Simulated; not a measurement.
All-electron atom: the samarium ion Sm4+ in [Kr] 4d10 4f6 5p6 (not the ground configuration). Calculated with a radial shooting solver on a logarithmic mesh with Libxc functionals: Dirac Kohn-Sham, PBEsol, spin-unpolarised, spherical densities, finite nucleus; open shells fill j = l - 1/2 first; Fermi nuclear charge, rms radius 5.0819 fm.

Normalised radial functions P(r) = r R(r) (large component), r in bohr:

r            4d5/2    5p3/2
0.0008095   0.0000   0.0004
0.001071    0.0000   0.0007
0.001406    0.0000   0.0011
0.00186     0.0000   0.0019
0.002461    0.0001   0.0033
0.00323     0.0001   0.0054
0.004274    0.0003   0.0090
0.00561     0.0007   0.0147
0.007423    0.0016   0.0239
0.009822    0.0035   0.0383
0.01289     0.0075   0.0589
0.01706     0.0158   0.0889
0.02257     0.0325   0.1280
0.02963     0.0633   0.1713
0.0392      0.1206   0.2110
0.05186     0.2169   0.2247
0.06808     0.3569   0.1851
0.09007     0.5396   0.0667
0.1182      0.7073  -0.1121
0.1564      0.7654  -0.2840
0.207       0.5724  -0.3086
0.2717      0.0792  -0.1005
0.3595     -0.6217   0.2642
0.4756     -1.1974   0.4877
0.6243     -1.3435   0.3122
0.826      -1.0561  -0.2195
1.093      -0.5939  -0.7493
1.435      -0.2411  -0.9365
1.898      -0.0626  -0.7391
2.491      -0.0101  -0.3886
3.297      -0.0008  -0.1259
4.362      0.0000  -0.0226

4d5/2: eigenvalue -169.80 eV, 1 radial node at r = 0.281 bohr, <r> = 0.675 bohr, 90 % of the charge inside 1.02 bohr. 5p3/2: eigenvalue -61.939 eV, 3 radial nodes at r = 0.100, 0.295, 0.745 bohr, <r> = 1.57 bohr, 90 % of the charge inside 2.27 bohr.

The run behind this took 0.1 s of wall time on one thread of Intel Xeon 6975P-C. The host was shared with other jobs.
